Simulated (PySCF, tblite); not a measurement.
Isomers of C5H11P3, one GFN2-xTB conformer each. Single-point energies are computed at PBE0/pcSseg-1 (PySCF, gas phase, no added dispersion term), electronic only.

```
        SMILES  GFN2-xTB relative energy (kcal/mol)
   C#CP(CP)CCP                                 33.4
C=C(C)/P=P/CCP                                  0.0
```

Conformers: `[CH:1]#[C:2][P:3]([CH2:4][PH2:5])[CH2:6][CH2:7][PH2:8]` with C2–P3–C4–P5 -78°, P3–C4–P5–H 72° and 165°, C2–P3–C6–C7 178°, P3–C6–C7–P8 -32°, C6–C7–P8–H 93° and -174°; `[CH2:1]=[C:2]([CH3:3])/[P:4]=[P:5]/[CH2:6][CH2:7][PH2:8]` with C1–C2–P4–P5 45°, P4–P5–C6–C7 96°, P5–C6–C7–P8 29°, C6–C7–P8–H 161° and 68°.

**Question.** What does PBE0/pcSseg-1 give for the same structures?

**Answer.** 
| SMILES | PBE0/pcSseg-1 E (Eh) | PBE0/pcSseg-1 (kcal/mol) | GFN2-xTB (kcal/mol) | point group |
| --- | --- | --- | --- | --- |
| C=C(C)/P=P/CCP | -1220.45472 | 0.0 | 0.0 | C1 |
| C#CP(CP)CCP | -1220.40366 | 32.0 | 33.4 | C1 |

Both levels put the same isomer lowest. As drawn, the lower has a C=C bond outside aromatic rings, which the higher lacks; the higher has a C≡C bond, which the lower lacks.

**Question.** Which frontier levels, dipoles and rotational constants go with these structures?

**Answer.** 
```json
{"SMILES": "C=C(C)/P=P/CCP", "HOMO (eV, PBE0/pcSseg-1)": "-6.26", "LUMO (eV)": "-2.46", "dipole (D)": "1.24", "A, B, C (MHz)": "2551, 635.3, 558.3"}
{"SMILES": "C#CP(CP)CCP", "HOMO (eV, PBE0/pcSseg-1)": "-6.52", "LUMO (eV)": "-0.32", "dipole (D)": "3.12", "A, B, C (MHz)": "1543, 761.0, 584.9"}
```

**Question.** What happens when harmonic zero-point energies from GFN2-xTB frequencies are added?

**Answer.** 
```tsv
SMILES	ZPE (kcal/mol)	electronic (kcal/mol)	with ZPE (kcal/mol)
C=C(C)/P=P/CCP	90.1	0.0	0.0
C#CP(CP)CCP	85.4	32.0	27.3
```

The zero-point energies span 4.7 kcal/mol. The order is unchanged.

Wall time of the runs with 19 atoms in the input: PBE0/pcSseg-1 NMR shielding in PySCF (2 runs), 56 to 69 s each. They ran on one thread of Arm Neoverse V1 or Intel Xeon Platinum 8259CL. The hosts were shared, so the times are rough.
